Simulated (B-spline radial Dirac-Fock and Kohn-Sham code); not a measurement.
X-ray scattering factor of Am⁺

System: Am⁺, [Rn] 5f7 7p1 (not the ground configuration).

Method: relativistic Hartree-Fock (Dirac-Fock) wave functions, averaged over the configuration. Computed with a radial B-spline solver. f₀ is the Fourier transform of the spherical electron density, S the Waller-Hartree incoherent function, and s = sin θ/λ. The electron scattering factor follows from the Mott-Bethe formula f_e = 0.023934 Å⁻¹·(Z − f₀)/s².

```csv
s (Å⁻¹),f₀,S,f_e (Å)
0,94.000,0.000,–
0.06,91.965,2.430,20.180
0.07,91.336,3.040,17.898
0.09,89.944,4.290,14.938
0.11,88.419,5.589,13.017
0.13,86.786,6.923,11.632
0.16,84.168,8.916,10.127
0.2,80.458,11.431,8.701
0.24,76.682,13.772,7.612
0.3,71.261,17.078,6.313
0.37,65.630,20.689,5.135
0.45,60.139,24.418,4.120
0.55,54.382,28.567,3.214
0.68,48.174,33.449,2.424
0.84,41.962,38.844,1.799
1.03,36.116,44.439,1.328
1.27,30.289,50.159,0.960
1.56,24.677,55.350,0.692
1.92,19.518,60.499,0.490
2.36,15.671,65.871,0.341
2.9,13.101,71.310,0.233
3.57,10.771,76.206,0.158
4.39,8.226,80.163,0.108
```

f₀ starts at the number of electrons, 94, and has fallen to half at s ≈ 0.71 Å⁻¹. The sum of ⟨r²⟩ over the electrons is 87.35 bohr². For an ion f_e diverges as s goes to zero, because of the net charge.
